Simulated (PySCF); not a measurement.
carbon atom (C), triplet; HF/def2-SV(P) (PySCF).

A correct input:

PySCF was given this input:
```python
from pyscf import gto, scf

mol = gto.Mole()
mol.atom = '''
    C     0.000000    0.000000    0.000000
'''
mol.basis = 'def2-sv(p)'
mol.charge = 0
mol.spin = 2
mol.verbose = 4
mol.build()

mf = scf.UHF(mol)
mf.kernel()
mf.analyze()
```

It converges to -37.64523 Eh.

Edit:
```diff
 mol.charge = 0
-mol.spin = 2
+mol.spin = 3
 mol.build()
```

Problem. What does the program do after this edit?

Solution. spin was given the multiplicity 2S+1, but PySCF reads 2S. The program stops before any SCF cycle: `RuntimeError: Electron number 6 and spin 3 are not consistent`.

Edit:
```diff
 mf = scf.UHF(mol)
-mf.kernel()
-mf.analyze()
+mf.kernel
+print('E =', mf.e_tot)
```

Problem. What does the program do after this edit?

Solution. mf.kernel was named but not called. No SCF is run; the script ends without an error and prints an energy of 0.

Edit:
```diff
 mf = scf.UHF(mol)
+mf.max_cycles = 200
+mf.conv_tol = 1e-2
 mf.kernel()
```

Problem. Predict the outcome of the edited job.

Solution. mf.max_cycles is no attribute (max_cycle is), and conv_tol is loose. The run ends without an error, but with the wrong result: -37.64510 Eh against -37.64523 Eh for the correct input (0.084 kcal/mol). Sign: the loose conv_tol stops the SCF after 3 cycles in place of 7; <S^2> hardly changes (2.005 against 2.007).
